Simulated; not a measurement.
Values are calculated unless marked as measured or tabulated.
Kinetic energies: the exact non-interacting value of the Kohn-Sham orbitals and orbital-free approximations, in hartree. Species: As3+ [Ar] 3d10 4s2; Xe [Xe]. Code: a radial shooting solver on a logarithmic mesh with Libxc functionals. Model: non-relativistic Kohn-Sham, LDA (Slater exchange, Perdew-Wang correlation), spin-polarised, spherical densities, point nucleus. Every spin shell is full or empty, so the densities are truly spherical. Functionals are evaluated on that one density, not self-consistently.

| functional | As3+ | Xe |
|---|---|---|
| exact | 2228.47 | 7225.10 |
| Thomas-Fermi | 2092.4 | 6850.1 |
| von Weizsacker | 1064.6 | 2924.5 |
| TF + vW | 3157.0 | 9774.6 |
| TF + vW/9 | 2210.7 | 7175.1 |
| TF + vW/5 | 2305.3 | 7435.0 |
| LC94 | 2227.6 | 7228.6 |
| APBEK | 2229.5 | 7232.1 |
| revAPBEK | 2234.5 | 7244.4 |
| Perdew 92 | 2210.9 | 7175.7 |
| Thakkar | 2216.8 | 7180.4 |
| Pearson | 2202.1 | 7159.2 |
| PG1 | 2625.4 | 8277.7 |
| DePristo-Kress | 2225.4 | 7216.2 |
| Ernzerhof | 2218.8 | 7194.1 |

Time and hardware: of two timed runs behind this, the shorter needed 0.25 s of wall time and the longer 0.32 s, on one thread (processor not recorded).
